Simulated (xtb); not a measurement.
C₂H₈AlO (SMILES [CH3][Al+]([CH3])<-[OH2]), charge +1, singlet, at a GFN2-xTB geometry (such geometries of metal compounds can be far from the true shape).

xtb was given this input. It reports a solvation free energy of exactly zero for this cation, which isn't physical, so the results may lack some or all of the solvent's effect:
```
$ xtb mol.xyz --gfn 0 --chrg 1 --gbsa toluene --json

# file mol.xyz
12

Al     0.21641865    -0.18066494     0.17099896
C      1.81494572     0.04273391    -0.95502778
H      2.67333236    -0.49931717    -0.54443806
H      2.11614400     1.09517569    -1.04160101
H      1.65906473    -0.33509978    -1.97423916
C     -0.93205662    -0.77976423     1.65262531
H     -1.78967520    -1.36770981     1.29955395
H     -1.33259592     0.06256565     2.23219209
H     -0.38141664    -1.41395978     2.35535038
O     -1.03159712     0.86117084    -0.81509626
H     -0.84262559     1.33721661    -1.63776425
H     -1.96022781     1.00258793    -0.57685548
```

Problem. What HOMO-LUMO gap does GFN0-xTB with GBSA(toluene) in xtb 6.7.1 give?

Solution. 4.18 eV

Problem. Give the partial charges in atom order at the level GFN0-xTB with GBSA(toluene).

Solution. Al1 0.40, C2 -0.51, H3 0.26, H4 0.26, H5 0.26, C6 -0.51, H7 0.26, H8 0.26, H9 0.26, O10 -0.57, H11 0.32, H12 0.32

Problem. Give the total energy at the level GFN0-xTB with GBSA(toluene).

Solution. -11.5835 Eh
